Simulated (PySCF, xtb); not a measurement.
NMP (C5H9NO), SMILES CN1CCCC1=O.

GFN2-xTB in xtb at its own geometry gives an orbital gap of 5.14 eV and a dipole moment of 4.44 D.

Geometry: B3LYP-D3(BJ)/def2-SVP. One conformer was computed; it need not be the lowest.

### Question
What does PySCF with PBE/def2-TZVP give? (Estimate from the structure and the level; the computed values follow.)

### Answer
gap 5.26 eV (levels -5.52 and -0.25 eV), dipole 3.78 D.
